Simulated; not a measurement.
Calculated with an electronic-structure code (gas phase, PBE0-D4/def2-TZVP geometries, no zero-point term in ΔE). CCSD(T)/CBS adds triple-zeta CCSD(T) − MP2 to the extrapolated MP2 energy (def2 sets, frozen cores). DFT in def2-TZVPP. For Ga outer-core shells are correlated without core-valence functions, which leaves a few kJ/mol of doubt a bond. Scalar relativity is left out up to krypton. Each species was taken in one conformer, which may not be the lowest. Close contacts that the SMILES don't draw, and that count in the energies: S···Ga 2.67 Å in `[CH3][GaH][CH2]S`; Ga···S 2.62 Å in `S[CH2][GaH2]`.

Consider the substitution at a C–Ga bond: `[CH3][GaH][CH2]S` + `FC([SiH3])S` → `CSC(F)[SiH3]` + `S[CH2][GaH2]`.

(1) Is it downhill or uphill in electronic energy at CCSD(T)/CBS, and by how much? (Estimate.)

(2) What do these levels give: PBE-D4, r2SCAN-D4, ωB97X-V, r2SCAN, CCSD/def2-TZVPP, HF/def2-QZVPP? (An estimate is asked.)

Largest T1 diagnostic among the species: 0.013.

Answers

(1) The calculation gave: Uphill: ΔE = +0.40 eV.

(2) The program gave: PBE-D4 0.33, r2SCAN-D4 0.34, ωB97X-V 0.33, r2SCAN 0.34, CCSD/def2-TZVPP 0.42, HF/def2-QZVPP 0.33 eV.

In def2-TZVPP, CCSD(T) changes the Hartree–Fock value by +0.08 eV (the triples alone add −0.00 eV) and MP2 changes it by +0.09 eV.

Wall-clock times of runs on species here (8 to 12 atoms): PBE-D4/def2-TZVPP single point (4 runs), 2.7 to 3.2 s each; CCSD(T)/def2-TZVPP single point (4 runs), 63 s to 4 min each. They ran on 2 to 4 threads of Arm Neoverse V1 or Arm Neoverse V2. The hosts were shared, so the times are rough. The program was a development build.
